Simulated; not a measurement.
Zn(OMe)(NH2) (CH5NOZn), SMILES C[O][Zn][NH2].

Coordinates come from a PBE0-D3(BJ)/def2-SVP optimisation. The structure was generated by enumeration; whether it is a known compound was not checked. Other conformers were not sampled.

Two levels are set side by side: PBE/def2-SVPD and CAM-B3LYP/def2-SVPD. Energy differences of separate SCF runs at the same geometry; the states with an electron removed or added have multiplicity 2 and 2. Differences are taken from unrounded values.

| quantity | CAM-B3LYP |
|---|---|
| vertical ionisation energy (eV) | 9.51 |
| vertical singlet–triplet gap (eV) | 4.74 |

What does PBE give, and how far is it from CAM-B3LYP? (The exact figures need the calculation; the answer reports its results.)


```csv
quantity,PBE,PBE minus CAM-B3LYP
vertical ionisation energy (eV),8.78,-0.72
vertical singlet–triplet gap (eV),4.15,-0.59
```
